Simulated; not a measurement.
`C[SiH2]C(F)Cl` + H–F → `F[SiH2]C(F)Cl` + CH₄  (ligand exchange at the Si–C bond)

Calculated with an electronic-structure code (gas phase, PBE0-D4/def2-TZVP geometries, no zero-point term in ΔE). CCSD(T)/CBS adds triple-zeta CCSD(T) − MP2 to the extrapolated MP2 energy (def2 sets, frozen cores). This one scheme is used for every species. DFT in def2-TZVPP. Each species was taken in one conformer, which may not be the lowest.

| level | ΔE (kcal/mol) |
| --- | --- |
| PBE0 | -29.8 |
| HF/def2-TZVPP | -36.7 |
| CCSD(T)/def2-TZVPP | -30.5 |
| HF/CBS(def2) | -37.2 |

(1) What does CCSD(T)/CBS give? (An estimate is asked.)

Largest T1 diagnostic among the species: 0.011.

## Answers

(1) The calculation gave: -30.3 kcal/mol. The listed levels differ from it by 0.5, -6.4, -0.2, -6.9 kcal/mol.

The D4 term adds +1.8 kcal/mol with B3LYP and +1.0 kcal/mol with PBE0; it sums over pairs of atoms, weighted by their polarisabilities, and B3LYP, whose exchange is more repulsive, gets the larger term. In def2-TZVPP, CCSD(T) changes the Hartree–Fock value by +6.2 kcal/mol (the triples alone add +0.8 kcal/mol) and MP2 changes it by +6.3 kcal/mol.

B3LYP here is the variant with VWN-RPA as its local correlation; programs differ in this.

CCSD(T)/CBS has its own doubt, a few kJ/mol and more with outer-core shells, so smaller differences from it don't rank the levels.

Wall times of runs on species here (2 to 11 atoms): PBE0-D4/def2-TZVPP single point (4 runs), 0.15 to 2.6 s each; PBE0-D4/def2-TZVP vibrational analysis (3 runs), 1.2 to 92 s each; PBE0-D4/def2-TZVP relaxation (4 runs), 0.76 to 24 s each; CCSD(T)/def2-TZVPP single point (4 runs), 0.25 s to 2.3 min each. They ran on 2 to 4 threads of Arm Neoverse V1 or Arm Neoverse V2 (where recorded). Some hosts were shared, and the program was a development build.
